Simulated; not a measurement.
(EtBe-mu-NH2)2 (C4H14Be2N2). Charge 0, multiplicity 1. Geometry PBE-D4/def2-SVP, basis def2-TZVP.

```csv
run,HOMO (eV),LUMO (eV)
A,-5.58,-1.00
B,-7.95,0.16
C,-5.49,-0.47
D,-5.26,-1.08
E,-6.54,-0.43
F,-5.16,-1.07
```

Question: The runs used B97M-V, BLYP, CAM-B3LYP, PBE, PBE0, r2SCAN. Estimate which is which.

Answer: A B97M-V (0 % exact exchange); B CAM-B3LYP (range-separated); C r2SCAN (0 % exact exchange); D PBE (0 % exact exchange); E PBE0 (25 % exact exchange); F BLYP (0 % exact exchange). Exact exchange lowers occupied and raises empty levels; among semilocal functionals meta-GGAs tend to open the gap a little, and such runs are hard to tell apart. The gap grows from 4.09 eV (BLYP) to 8.11 eV (CAM-B3LYP).

Cost: 6 timed runs behind this (inputs of 22 atoms) needed 4.9 to 21 s of wall time each (median 8 s), on 4 threads of Arm Neoverse V1. The hosts were shared, so the times are rough. The program was a development build.
